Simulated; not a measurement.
Reactions of C$_{3}$H$_{6}$Ge (`CC#[C][GeH3]`).

Program: an electronic-structure code. Geometries: PBE0-D4/def2-TZVP. ΔE: electronic, gas phase. CCSD(T)/CBS adds triple-zeta CCSD(T) − MP2 to the extrapolated MP2 energy (def2 sets, frozen cores). This one scheme is used for every species. DFT in def2-TZVPP. For Ge, Se outer-core shells are correlated without core-valence functions, which leaves a few kJ/mol of doubt a bond. Scalar relativity is left out up to krypton. One conformer a species, not always the lowest.

```json
{"reaction": "`CC#[C][GeH3]` + `C=N` → `C=NC#CC` + GeH₄", "CCSD(T)/CBS(def2) (eV)": "?"}
{"reaction": "`CC#[C][GeH3]` + `C[SiH2]O` → `C[SiH2][O][GeH3]` + `C#CC`", "CCSD(T)/CBS(def2) (eV)": "?"}
{"reaction": "`CC#[C][GeH3]` → `C[C]1=[CH][GeH2]1`", "CCSD(T)/CBS(def2) (eV)": "0.59"}
{"reaction": "`CC#[C][GeH3]` + `B[CH2][GeH3]` → `B[CH](C)[GeH3]` + `C#[C][GeH3]`", "CCSD(T)/CBS(def2) (eV)": "?"}
{"reaction": "`CC#[C][GeH3]` + `CB(Cl)CF` → `C[B](Cl)[GeH3]` + `CC#CCF`", "CCSD(T)/CBS(def2) (eV)": "0.59"}
{"reaction": "`CC#[C][GeH3]` + `NCS` → `SC[NH][GeH3]` + `C#CC`", "CCSD(T)/CBS(def2) (eV)": "0.08"}
{"reaction": "`CC#[C][GeH3]` + H₂Se → `[GeH3][SeH]` + `C#CC`", "CCSD(T)/CBS(def2) (eV)": "-0.38"}
{"reaction": "`CC#[C][GeH3]` + `C[SeH]` → `C[Se][GeH3]` + `C#CC`", "CCSD(T)/CBS(def2) (eV)": "-0.39"}
{"reaction": "`CC#[C][GeH3]` + H₂ → `C#[C][GeH3]` + CH₄", "CCSD(T)/CBS(def2) (eV)": "-0.46"}
```

**Question.** Fill in the missing values. (Estimate.)

**Answer.** The program gave: `CC#[C][GeH3]` + `C=N` → `C=NC#CC` + GeH₄: +0.72 eV; `CC#[C][GeH3]` + `C[SiH2]O` → `C[SiH2][O][GeH3]` + `C#CC`: -0.19 eV; `CC#[C][GeH3]` + `B[CH2][GeH3]` → `B[CH](C)[GeH3]` + `C#[C][GeH3]`: +0.33 eV.

Largest T1 diagnostic: 0.013, for `C=NC#CC`.

Wall times of runs on species here (2 to 13 atoms): PBE0-D4/def2-TZVPP single point (22 runs), 0.05 to 7.5 s each; PBE0-D4/def2-TZVP relaxation (22 runs), 0.15 s to 1.7 min each; CCSD(T)/def2-TZVPP single point (22 runs), 0.1 s to 4.3 min each; PBE0-D4/def2-TZVP vibrational analysis (18 runs), 0.15 s to 6.1 min each. They ran on 2 to 4 threads of various AMD EPYC, Arm Neoverse and Intel Xeon processors (where recorded). Some hosts were shared, and the program was a development build.
